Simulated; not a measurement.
Reactions of C₃H₉FZr (`[CH3][Zr]([CH3])([CH3])[F]`).

Program: an electronic-structure code. Geometries: PBE0-D4/def2-TZVP. ΔE: electronic, gas phase. CCSD(T)/CBS is the MP2 limit (def2-TZVPP, def2-QZVPP) plus CCSD(T) − MP2 in def2-TZVPP, frozen cores. This one scheme is used for every species. Functionals use def2-TZVPP. def2 core potentials past Kr. For Zr outer-core shells are correlated without core-valence functions, which leaves a few kJ/mol of doubt a bond. One conformer a species, not always the lowest.

| reaction | LDA (SPW92) (kJ/mol) |
| --- | --- |
| `[CH3][Zr]([CH3])([CH3])[F]` + H–F → `[CH3][Zr]([CH3])([F])[F]` + CH₄ | -239 |
| `[CH3][Zr]([CH3])([CH3])[F]` + CH₄ → `[CH3][Zr]([CH3])([CH3])[CH3]` + H–F | 243 |
| `[CH3][Zr]([CH3])([CH3])[F]` + dimethylamine → `C[N](C)[Zr]([CH3])([CH3])[F]` + CH₄ | -131 |
| `[CH3][Zr]([CH3])([CH3])[F]` + H₂O → `[CH3][Zr]([CH3])([CH3])[OH]` + H–F | 51 |

(1) Give the CCSD(T)/CBS values in the same order. (Best estimate.)

Largest T1 diagnostic: 0.016, for `[CH3][Zr]([CH3])([F])[F]`.

## Answers

(1) The program gave: -236, 241, -133, 48 kJ/mol.

Wall times of runs on species here: PBE0-D4/def2-TZVP vibrational analysis (7 runs), 0.8 s to 8.1 min each. They ran on 2 to 4 threads of various AMD EPYC and Arm Neoverse processors (where recorded), plus one NVIDIA H100 GPU for one of the runs. Some shared hosts and GPUs; development build.
